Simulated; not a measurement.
A set of 12 reactions (substitution), with CCSD(T)/CBS values in kJ/mol:

```csv
reaction,ΔE
`CC(C)=CN` + `[F][Al]([SH])[Cl]` → `C[S][Al]([F])[Cl]` + `C/C=C/N`,28.9
`C[CH](C)[SnH2][CH](C)C` + `[NH2][InH][OH]` → `CC(C)[O][InH][NH2]` + `C[CH](C)[SnH3]`,49.1
`C/N=C\Br` + `B[SiH](O)F` → `B[SiH](F)OC` + `N=CBr`,52.1
`[CH3][AlH][CH]=N` + `CNC=O` → `CN(C=N)C=O` + `[CH3][AlH2]`,-6.1
`NC[SiH](N)N` + `OCF` → `NCOCF` + `N[SiH2]N`,33.0
`CC[SiH](C)F` + HCl → `C[SiH](F)CCl` + CH₄,15.1
`C[SiH](O)[GeH2][OH]` + `CC(F)S` → `CSC(C)F` + `O[SiH2][GeH2][OH]`,52.5
`CNC(C)O` + `[OH][Sn][F]` → `C[O][Sn][F]` + `CC(N)O`,13.6
`C/C=C\F` + CH₃OH → `CO/C=C/F` + CH₄,31.7
`N=C=CN` + H–F → `N=C=CF` + NH₃,42.9
`CCC(=O)/C=C(\O)CC` + H–F → `CC/C(O)=C/F` + `CCC=O`,141.7
`CS[SiH]1CC1` + `N[Si](Cl)(Cl)Cl` → `CN[Si](Cl)(Cl)Cl` + `S[SiH]1CC1`,23.2
```

Calculated with an electronic-structure code (gas phase, PBE0-D4/def2-TZVP geometries, no zero-point term in ΔE). CCSD(T)/CBS is the MP2 limit (def2-TZVPP, def2-QZVPP) plus CCSD(T) − MP2 in def2-TZVPP, frozen cores. This one scheme is used for every species. Double bonds are as drawn, so ΔE can hold a change between cis and trans. Functionals use def2-TZVPP. Elements past krypton have def2 core potentials. For Br, Ge, In, Sn outer-core shells are correlated without core-valence functions, which leaves a few kJ/mol of doubt a bond. Scalar relativity is left out up to krypton. One conformer a species, not always the lowest.

Question: Give the mean, mean absolute and largest difference (level minus CCSD(T)/CBS, kJ/mol) for: PBE-D4, PBE0-D4, ωB97X-V, ωB97M-V, B2PLYP, PBE, r2SCAN, PBE0, HF/def2-TZVPP, CCSD/def2-TZVPP, CCSD(T)/def2-TZVPP, SCS-MP2/def2-QZVPP, HF/CBS(def2), CCSD/CBS(def2). (An estimate is asked.)

Answer: the program gave:
```json
{"level": "PBE-D4", "mean": "-2.9", "mean absolute": "5.0", "largest": "-10.8"}
{"level": "PBE0-D4", "mean": "-2.0", "mean absolute": "3.3", "largest": "-9.9"}
{"level": "ωB97X-V", "mean": "-6.2", "mean absolute": "6.2", "largest": "-15.0"}
{"level": "ωB97M-V", "mean": "-4.0", "mean absolute": "4.3", "largest": "-11.2"}
{"level": "B2PLYP", "mean": "-4.8", "mean absolute": "4.8", "largest": "-12.6"}
{"level": "PBE", "mean": "-4.7", "mean absolute": "5.7", "largest": "-13.7"}
{"level": "r2SCAN", "mean": "-4.1", "mean absolute": "6.3", "largest": "-16.1"}
{"level": "PBE0", "mean": "-3.6", "mean absolute": "3.7", "largest": "-14.5"}
{"level": "HF/def2-TZVPP", "mean": "-12.6", "mean absolute": "12.7", "largest": "-41.8"}
{"level": "CCSD/def2-TZVPP", "mean": "-3.0", "mean absolute": "4.4", "largest": "-12.2"}
{"level": "CCSD(T)/def2-TZVPP", "mean": "-1.9", "mean absolute": "3.1", "largest": "-7.1"}
{"level": "SCS-MP2/def2-QZVPP", "mean": "-1.1", "mean absolute": "1.6", "largest": "-5.1"}
{"level": "HF/CBS(def2)", "mean": "-12.6", "mean absolute": "12.9", "largest": "-43.1"}
{"level": "CCSD/CBS(def2)", "mean": "-1.0", "mean absolute": "2.2", "largest": "-9.5"}
```

The largest T1 diagnostic in the set is 0.018, for `[OH][Sn][F]` (customary mark 0.02).

CCSD(T)/CBS is a level of theory with its own doubt, and the functionals carry their triple-zeta basis error, so these figures describe this set and don't rank the functionals.

Wall-clock times of runs on species here (2 to 23 atoms): PBE-D4/def2-TZVPP single point (46 runs), 0.2 to 7 s each on 2 to 8 threads, plus one NVIDIA H100 GPU for 4 of the runs; B97M-V/def2-TZVPP single point (35 runs), 0.45 to 17 s each on 2 to 8 threads, plus one NVIDIA H100 GPU for 2 of the runs; wB97M-V/def2-TZVPP single point (46 runs), 0.55 to 20 s each on 2 to 8 threads, plus one NVIDIA H100 GPU for 4 of the runs; CCSD(T)/def2-QZVPP single point (11 runs), 0.75 s to 6.2 min each on 2 to 4 threads, plus one NVIDIA H100 GPU for 4 of the runs; PBE0-D4/def2-TZVP relaxation (46 runs), 0.65 s to 4.9 min each on 2 to 8 threads, plus one NVIDIA H100 GPU for 4 of the runs; PBE0-D4/def2-TZVP vibrational analysis (34 runs), 1.2 s to 4.3 min each on 2 to 8 threads, plus one NVIDIA H100 GPU for one of the runs. They ran on various AMD EPYC, Arm Neoverse and Intel Xeon processors (where recorded). Some hosts and some GPUs were shared, so the times are rough. The program was a development build.
